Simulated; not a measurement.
Reactions of CH$_{4}$BNO$_{2}$ (`NB(O)C=O`).

Program: an electronic-structure code. Geometries: PBE0-D4/def2-TZVP. ΔE: electronic, gas phase. CBS: MP2 limit from def2 TZ/QZ plus the TZ coupled-cluster correction, frozen cores. This one scheme is used for every species, atoms too. Functionals use def2-TZVPP. B3LYP here is the variant with VWN-RPA as its local correlation; programs differ in this. Open shells (•) are unrestricted, without spin–orbit coupling. Spin–orbit coupling would lower the free atoms: a little for B, C, O. Bonds to Ge, Se are less sure, by a few kJ/mol each and by 10 to 20 or more in all where they break to atoms, as the def2 sets lack core-valence functions. Scalar relativity is left out up to krypton. Each species was taken in one conformer, which may not be the lowest.

```tsv
reaction	B2PLYP (kcal/mol)	PBE0-D4 (kcal/mol)	B3LYP-D4 (kcal/mol)	HF/CBS(def2) (kcal/mol)
`NB(O)C=O` → B• + C• + 4 H• + N• + 2 O•	902.0	910.2	910.7	631.8
`NB(O)C=O` + `CB(O)O` → `NB(O)O` + `CB(O)C=O`	1.8	1.5	2.0	1.1
`NB(O)C=O` + H₂ → `NBO` + `C=O`	-5.7	-4.4	-4.5	-10.2
`NB(O)C=O` + `BS` → `BSC=O` + `NBO`	-0.8	-1.2	-0.9	2.3
`NB(O)C=O` + CH₃OH → `NB(O)CO` + `C=O`	2.8	2.2	2.8	2.7
`NB(O)C=O` + H₂Se → `NB(O)[SeH]` + `C=O`	-9.0	-9.4	-8.5	-9.3
`NB(O)C=O` + `[CH3][GeH2][Cl]` → `[CH3][GeH]([Cl])[CH]=O` + `NBO`	3.6	3.9	3.4	5.5
`NB(O)C=O` + H₂O → `NB(O)O` + `C=O`	-26.3	-24.7	-25.4	-30.6
`NB(O)C=O` + H–F → `NB(O)F` + `C=O`	-31.9	-29.7	-31.1	-37.6
`NB(O)C=O` + CH₃NH₂ → `CNB(N)O` + `C=O`	-17.9	-17.7	-18.0	-19.9
```

Q: Give the CCSD(T)/CBS values in the same order. (Estimate.)

A: the program gave: 906.1, 1.2, -4.7, 0.2, 2.1, -9.8, 4.0, -24.9, -29.8, -18.2 kcal/mol.

Largest T1 diagnostic: 0.018, for `BSC=O`.

Wall times of runs on species here (2 to 12 atoms): PBE0-D4/def2-TZVPP single point (20 runs), 0.05 to 3.5 s each; B3LYP-D4/def2-TZVPP single point (20 runs), 0.1 to 5.5 s each; PBE0-D4/def2-TZVP relaxation (20 runs), 0.15 to 83 s each; PBE0-D4/def2-TZVP vibrational analysis (18 runs), 0.15 s to 3.3 min each. They ran on 2 to 4 threads of various AMD EPYC, Arm Neoverse and Intel Xeon processors (where recorded). Some hosts were shared, so the times are rough. The program was a development build.
